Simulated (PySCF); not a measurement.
Coordinates in bohr (charge 1 multiplicity 6):
```
Cf    0.0000   -0.0143    0.0000
H     0.0000    1.5834    3.2855
H     0.0000    1.5834   -3.2855
```

Method: PySCF, UPBE0, basis Cf Stuttgart RSC 1997 with ECP60, H def2-TZVP (scalar-relativistic core potentials, no spin–orbit coupling, density fitting).

This geometry of CfH₂⁺ is a stationary point at this level.

(1) What is the point group?

(2) Is it a minimum?

(3) Which band is strongest in the infrared?

(4) Give the ideal-gas entropy at 298.15 K and 1 bar by parts.

Answers

(1) C2v.

(2) Yes: all harmonic wavenumbers are real.

(3) 1518 cm⁻¹, 282 km/mol.

(4) translation 177.9, rotation 60.1, vibration 7.1, spin 14.9; total 260.0 J/(mol K).

The spin densities have lower symmetry than the nuclear frame, so modes carry no symmetry labels. Only a few start shapes were tried, so a lower isomer may exist. With open d or f shells other occupations or spin states may lie lower. The pruned grid is coarse for the open f shell: energies are uncertain by about 2 kJ/mol and soft modes are noisy. At this level a sextet minimum of C2v symmetry lies 16 kJ/mol below this structure. No spin–orbit coupling is included, which matters more the heavier the element.

Of two timed runs behind this (inputs of 3 atoms), the shorter took 34 s of wall time and the longer 68 s, on 4 threads (processor not recorded).
